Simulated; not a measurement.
Input (B3LYP/def2-TZVPD):

Input:
```yaml
crystal:
  periodic: [false, false, false]
  atoms:
    - {symbol: B, position_ang: [0.78637393, -0.99326566, 0.99886838]}
    - {symbol: F, position_ang: [2.06679956, -1.12882836, 0.85490990]}
    - {symbol: I, position_ang: [-0.42515218, 0.28539214, -0.23940625]}
basis:
  gaussian:
    orbitals: def2-TZVPD
hamiltonian:
  xc: {name: B3LYP}
magnetization: {spin_polarized: true, initial_magnetization: 1}
output: {forces: true}
```

End of the output:

```
integrals: 0.04 GiB planned
805 factors; their error is unknown
mean field: 0.59 GiB planned
mean field evaluation 1: about -11496.8347 eV, gradient 2.1e1 eV
mean field evaluation 2: about -11494.1164 eV, gradient 3.8e1 eV
mean field evaluation 4: about -11498.1988 eV, gradient 1.6e0 eV
mean field evaluation 8: about -11498.2124 eV, gradient 5.6e-2 eV
mean field evaluation 16: about -11498.4126 eV, gradient 6.7e-5 eV
mean field -11498.41261390 eV, -422.5588696569 hartree, gradient 1.3e-5 eV, S^2 0.753662; 0 other end points of the search recorded, 0 dependent functions left out
the calculation of the forces begins
reference -11498.41283201 eV, -422.5588776720 hartree; 20, 19 occupied and 116, 117 virtual orbitals, 805 factors
Total energy: -11498.41283201 eV, -422.5588776720 hartree
Atom 0 at     0.786374    -0.993266     0.998868 Å, force    -0.024050     0.005330    -0.000622 eV/Å
Atom 1 at     2.066800    -1.128828     0.854910 Å, force     0.030180    -0.007378     0.001605 eV/Å
Atom 2 at    -0.425152     0.285392    -0.239406 Å, force    -0.006129     0.002048    -0.000983 eV/Å
Dipole moment:    -0.009561     0.013039    -0.013294 e Å
```
